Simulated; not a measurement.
Born–Oppenheimer molecular dynamics of CH₇BO₄Si (14 atoms, charge 0, multiplicity 1). It starts from a relaxed structure.

Theory: RKS B3LYP-D4/STO-3G.

```json
{
  "ensemble": "NVT, Nosé–Hoover chain",
  "time step": "0.5 fs",
  "steps asked": "240",
  "set temperature": "700 K",
  "thermostat": "time constant 1 fs, chain length 1",
  "seed": "966900"
}
```

First frame:

```xyz
14
Properties=species:S:1:pos:R:3
B -0.310 -1.909 -0.762
C 0.157 -0.752 0.204
O 0.203 -0.865 1.593
O -1.435 -0.865 -0.314
Si 0.748 1.004 -0.262
O -0.430 1.994 -0.990
O 0.845 1.509 1.413
H -0.482 -2.981 -0.326
H -0.072 -1.798 -1.904
H 0.431 0.154 1.863
H -1.869 -1.300 0.509
H 2.072 1.099 -0.849
H 0.068 2.533 -1.700
H 0.062 2.147 1.553
```

Problem. What does the run give?

Solution. The run went to its last step.

```
steps done                                               : 240
time covered                                             : 120 fs
mean temperature over the second half                    : 700 K
spread of the potential energy over the second half      : 17.4 meV per atom
mean potential energy of the second half above the start : 78.7 meV per atom
```

The conserved energy stayed within 0.47 meV per atom of its start (net change 0.33 meV per atom), so the integration is sound. A run of 0.12 ps of so small a system gives no equilibrium averages. Limits of this set-up: minimal basis.

Problem. What happens to the structure?

Solution. The same pairs are bonded in the first frame and the last. Pairs count as bonded within 1.25 times the sum of covalent radii (0.12 Å more for H–H). Another seed would give other details.

Problem. How do temperature and energy run in time?

Solution. 
```csv
time (fs),T (K),potential energy less start (eV),conserved less start (meV/atom)
0.0,700,0.000,0.00
10.0,651,1.284,0.42
20.0,683,1.130,0.20
30.0,828,1.396,0.32
40.0,688,1.155,0.33
50.0,654,1.488,0.40
60.0,745,1.572,0.20
70.0,603,1.195,0.34
80.0,778,1.187,0.29
90.0,732,0.905,0.29
100.0,661,0.997,0.18
110.0,696,0.899,0.15
120.0,609,1.418,0.33
```

Run time: 9.2 min on 1 thread of AMD EPYC 7B13 (Zen 3), on a shared host, peak memory 0.13 GiB.
